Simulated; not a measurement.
The numbers below are computed, except where a source is named.
Charge is removed step by step from the 6p (averaged over the sub-levels emptied) level of the thorium ion Th3+, starting from [Rn] 5f1. Level of theory: Dirac Kohn-Sham, PBE, spin-unpolarised, spherical densities, point nucleus; open shells are shared between the two j in proportion to 2j + 1 (a radial shooting solver on a logarithmic mesh with Libxc functionals).

removed (e)  E - E(0) (eV)  eigenvalue (eV)  E minus straight line (eV)
0                    0.000          -43.370                       0.000
0.1                  4.393          -44.486                      -0.511
0.2                  8.897          -45.609                      -0.909
0.3                 13.515          -46.738                      -1.195
0.4                 18.245          -47.872                      -1.368
0.5                 23.089          -49.011                      -1.428
0.6                 28.048          -50.156                      -1.373
0.7                 33.121          -51.307                      -1.203
0.8                 38.309          -52.462                      -0.918
0.9                 43.613          -53.623                      -0.517
1                   49.034          -54.788                       0.000

Removing the whole electron costs 49.034 eV by Delta-SCF, against 43.370 eV from minus the eigenvalue at the starting occupation. Slater's transition state (half an electron removed) gives 49.011 eV. Integrating minus the eigenvalue over the occupation (Janak's theorem) gives 49.034 eV. The mean slope of the eigenvalue, de/dn, is 11.4 eV per electron.

Run times: 11 timed runs behind this needed 0.23 s of wall time each, on one thread (processor not recorded).
